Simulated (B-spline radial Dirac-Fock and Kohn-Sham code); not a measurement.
Level of theory: relaxed Dirac-Fock hole states (ΔSCF) with Breit and QED corrections and a finite nucleus; a radial finite-basis atomic code. Free atoms and ions in their tabulated ground configurations, energies from the vacuum level.

Q: Order these levels by binding energy, lowest first.
A. Sm⁴⁺ 5p1/2
B. Ra²⁺ 6p1/2
C. Hs⁴⁺ 6p3/2
D. Am⁵⁺ 5f
E. Bk³⁺ 5f
F. U³⁺ 6p3/2

A: E (36.25 eV), B (37.39 eV), F (47.73 eV), D (66.84 eV), A (73.77 eV), C (90.98 eV).

Values without a named source are computed, but for edge energies of neutral atoms, which are taken from tables.
